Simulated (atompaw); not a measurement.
# U (Z = 92): variants of one PAW (atompaw) potential

Base potential:

- Element: U (Z = 92)
- Generator: atompaw 4.2.0.5
- Type: PAW
- Functional: PBE
- Relativity: scalar-relativistic
- Frozen core: [Xe] 4f14 5d10
- Valence charge: 14
- Reference configuration: 5f3 6s2 6p6 6d1 7s2 7p0
- Partial waves: 6s (bound); 7s (bound); 6p (bound); 7p (bound, empty); 6d (bound); 6d channel at 0.95 Ry; 5f (bound); 5f channel at 3.25 Ry
- Local potential: vpsmatchnc scheme with l = 4 at 1 Ry, radius 2.50 bohr
- Core correction: smooth core density matched at 1.35 bohr
- Augmentation charge: sinc compensation charge, radius 2.20 bohr; PAW radius 2.60 bohr; waves and projectors: bloechl

All-electron outer shells of the reference configuration (PBE, scalar-relativistic, ld1.x):

```
shell  level (eV)  outermost node (bohr)  outermost maximum (bohr)
   5p     -207.22                   0.41                      0.71
   5d      -98.98                   0.43                      0.80
   6s      -47.86                   0.78                      1.35
   6p      -23.24                   0.89                      1.61
   7s       -4.23                   1.75                      3.50
   5f       -3.34                   0.44                      1.05
   6d       -2.33                   1.07                      2.41
   7p       -1.15                   2.22                      4.97
```

Cutoffs, loose and tight: the cutoffs (Ry, on a coarse ladder) from which the occupation-weighted sum of valence levels, in a spherical-Bessel basis at the reference potential, stays within 10 and 1 mRy of its value at 400 Ry. They see the waves, projectors and local potential, not the compensation charge or the core. A dash means not determined.

A true bound ghost makes a file unfit for plane-wave use even where its test errors are small: the radial tests pick states by their node count and pass the ghost by.

| change | outcome | cutoff, loose | cutoff, tight | bound ghosts |
| --- | --- | --- | --- | --- |
| base | generated, no UPF (negative core plus compensation charge) | 70 Ry | 80 Ry | s |
| all radii scaled by about 0.96 (s 1.92, p 2.20, d 2.44, f 1.38 bohr); local potential vpsmatchnc scheme with l = 4 at 1 Ry, radius 2.40 bohr; augmentation sinc compensation charge, radius 2.10 bohr; PAW radius 2.50 bohr; waves and projectors: bloechl; core correction smooth core density matched at 1.30 bohr | generated, no UPF (negative core plus compensation charge) | 70 Ry | 90 Ry | s |
| augmentation sinc compensation charge, radius 1.18 bohr; PAW radius 2.60 bohr; waves and projectors: bloechl | generated, no UPF (negative core plus compensation charge) | 70 Ry | 80 Ry | s |
| reference 5f2 6s2 6p6 6d2 7s2 7p0 | generated, no UPF (negative core plus compensation charge) | 70 Ry | 80 Ry | s |
| core correction smooth core density matched at 2.34 bohr | generated, no UPF (negative core plus compensation charge) | 70 Ry | 80 Ry | s |
| wave 6d channel at 0.95 Ry becomes 6d channel at 2.9 Ry | generated, no UPF (negative core plus compensation charge) | 70 Ry | 80 Ry | s |
| waves 6s (bound): rc 2.00 bohr; 7s (bound): rc 0.75 bohr; 6p (bound): rc 2.30 bohr; 7p (bound): rc 2.60 bohr; 6d (bound): rc 2.55 bohr; 6d channel at 0.95 Ry: rc 2.60 bohr; 5f (bound): rc 1.45 bohr; 5f channel at 3.25 Ry: rc 2.60 bohr; augmentation sinc compensation charge, radius 2.20 bohr; PAW radius 2.60 bohr; waves and projectors: custom polynom2 7 10 vanderbiltortho | failed: atompaw: The overlap operator has at least one negative eigenvalue! | – | – | – |
| non-relativistic | failed: atompaw: The overlap operator has at least one negative eigenvalue! | – | – | – |
| core correction smooth core density matched at 1.30 bohr | generated, no UPF (negative core plus compensation charge) | 70 Ry | 80 Ry | s |
| waves 6s (bound): rc 2.00 bohr; 7s (bound): rc 0.75 bohr; 6p (bound): rc 2.30 bohr; 7p (bound): rc 2.60 bohr; 6d (bound): rc 2.55 bohr; 6d channel at 0.95 Ry: rc 2.60 bohr; 5f (bound): rc 1.45 bohr; 5f channel at 3.25 Ry: rc 2.60 bohr; augmentation sinc compensation charge, radius 2.20 bohr; PAW radius 2.60 bohr; waves and projectors: custom rrkj vanderbiltortho | failed: atompaw: The overlap operator has at least one negative eigenvalue! | – | – | – |

What comes out with this change to the base: local potential troulliermartins scheme with l = 4 at 1 Ry, radius 2.50 bohr?

outcome: generated; cutoff, loose: 40 Ry; cutoff, tight: 45 Ry; bound ghosts: none.

What comes out with this change to the base: augmentation sinc compensation charge, radius 1.48 bohr; PAW radius 2.60 bohr; waves and projectors: bloechl?

outcome: generated; cutoff, loose: 70 Ry; cutoff, tight: 80 Ry; bound ghosts: s.

What comes out with this change to the base: local potential vpsmatchnc scheme with l = 4 at 1 Ry, radius 1.28 bohr?

outcome: failed: atompaw: terminating projector 1000. Cause: the iteration for the Blöchl projector did not settle.

Time and hardware: 13 timed runs behind this (4 unconverged or failed) lasted 0.98 to 11 s of wall time each (median 11 s), on one thread (processor not recorded).
